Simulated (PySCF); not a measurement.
A PySCF script (with the pyscf-properties extension) for the NMR shieldings of SMILES CCS(=O)(=O)N(C)S(=O)(=O)F, C$_{3}$H$_{8}$FNO$_{4}$S$_{2}$, on a GFN2-xTB geometry:

```python
import basis_set_exchange as bse
import numpy as np
from pyscf import gto, dft
from pyscf.prop import nmr

atoms = """
C     2.886490    0.058543   -0.412279
C     1.442280    0.065441   -0.873597
S     0.401690   -0.253963    0.562449
O     0.487112    0.801429    1.511407
O     0.611729   -1.592076    1.022082
N    -1.164694   -0.239487   -0.139161
C    -2.143043   -1.219800    0.291582
S    -1.731993    1.269856   -0.318904
O    -0.682577    2.107442   -0.752412
O    -2.965556    1.255801   -1.006599
F    -2.105233    1.664681    1.198852
H     3.022714    0.806028    0.365018
H     3.553718    0.285474   -1.240996
H     3.144122   -0.916183   -0.004808
H     1.129558    1.030794   -1.256900
H     1.225259   -0.730751   -1.578828
H    -1.602032   -2.140734    0.497718
H    -2.862344   -1.358230   -0.512749
H    -2.657006   -0.885013    1.193737
"""
names = dict.fromkeys(["C", "S", "O", "N", "F", "H"], "pcSseg-1")
basis = {el: gto.basis.parse(bse.get_basis(n, elements=[el], fmt="nwchem")) for el, n in names.items()}
mol = gto.M(atom=atoms, basis=basis, charge=0, verbose=0)
mf = dft.RKS(mol, xc="PBE0")
mf.grids.level = 2
mf.grids.alignment = dft.numint.BLKSIZE   # the property module wants whole blocks of grid points
mf.conv_tol = 1e-9
mf.kernel()

calc = nmr.RKS(mf)   # GIAO
C = mf.mo_coeff
Co = C[:, mf.mo_occ > 0]
resp = mf.gen_response(singlet=True, hermi=2)
def vind(x):   # induced exchange potential for any number of trial vectors
    d = np.einsum("pi,xij,qj->xpq", C, 2 * x.reshape(-1, C.shape[1], Co.shape[1]), Co, optimize=True)
    return np.einsum("xpq,pi,qj->xij", resp(d - d.transpose(0, 2, 1)), C, Co, optimize=True).ravel()
mo1, _ = nmr.rhf.solve_mo1(calc, with_cphf=vind)
sigma = calc.kernel(mo1)
for i, s in enumerate(sigma):   # ppm
    w = np.linalg.eigvalsh((s + s.T) / 2)
    print("%2d %-2s iso %8.1f  s11 %8.1f  s22 %8.1f  s33 %8.1f" % (i, mol.atom_pure_symbol(i), w.mean(), *w))
```

Q: What are the results?

A: 
```
 0 C  iso    179.2  s11    170.8  s22    177.4  s33    189.4
 1 C  iso    128.3  s11     98.4  s22    112.0  s33    174.5
 2 S  iso    188.4  s11     56.6  s22    178.2  s33    330.5
 3 O  iso    107.8  s11     70.0  s22     88.4  s33    165.0
 4 O  iso    125.3  s11     71.9  s22    104.5  s33    199.6
 5 N  iso     95.2  s11     20.7  s22     82.6  s33    182.4
 6 C  iso    155.8  s11    135.6  s22    145.8  s33    186.1
 7 S  iso    193.3  s11     32.6  s22    149.2  s33    398.1
 8 O  iso    100.8  s11     55.4  s22    119.3  s33    127.5
 9 O  iso    101.0  s11     50.0  s22    114.8  s33    138.2
10 F  iso    119.8  s11    -28.1  s22     25.5  s33    361.9
11 H  iso     30.0  s11     25.0  s22     29.6  s33     35.5
12 H  iso     30.3  s11     25.6  s22     26.9  s33     38.3
13 H  iso     30.0  s11     24.7  s22     29.3  s33     36.1
14 H  iso     27.1  s11     21.1  s22     28.1  s33     32.2
15 H  iso     28.9  s11     24.8  s22     29.2  s33     32.7
16 H  iso     27.9  s11     22.6  s22     28.4  s33     32.8
17 H  iso     28.4  s11     23.4  s22     26.4  s33     35.3
18 H  iso     28.6  s11     23.8  s22     27.1  s33     35.0
```

These numbers come from an equivalent density-fitted implementation of the same equations, which agrees with the script to about 0.01 ppm for H and up to a few tenths of a ppm for heavy atoms, so last digits may differ.

Q: Turn these shieldings into chemical shifts. References, each an isolated molecule treated in the same way: $^{13}$C (σref 186.93), $^{1}$H (σref 31.72) vs TMS; CS2 for $^{33}$S (σref 503.73); $^{17}$O (σref 336.08) against H2O; NH3 for $^{15}$N (σref 267.73); CFCl3 for $^{19}$F (σref 170.95).

A: Averaging equivalent atoms: C 1: 58.6; C 6: 31.1; C 0: 7.7; S 2: 315; S 7: 310; O 8/9: 235.2; O 3/4: 219.5; N 5: 172.5; F 10: 51.2; H 14/15: 3.69; H 16/17/18: 3.41; H 11/12/13: 1.61 ppm. Unscaled 19F shifts against computed CFCl3 carry errors that often reach 10 to 50 ppm. Experimental scales use liquid or dissolved standards, which lie at an offset from isolated NH3 (liquid NH3: subtract about 20 ppm) and H2O (liquid H2O: subtract about 36 ppm). Unscaled 15N shifts of sp2 nitrogen come out 20 to 40 ppm too high even then.

Size and cost of the density-fitted run: 241 basis functions, 56 s wall time on 1 thread of an Arm Neoverse V1, shared host; peak memory 1.1 GiB.
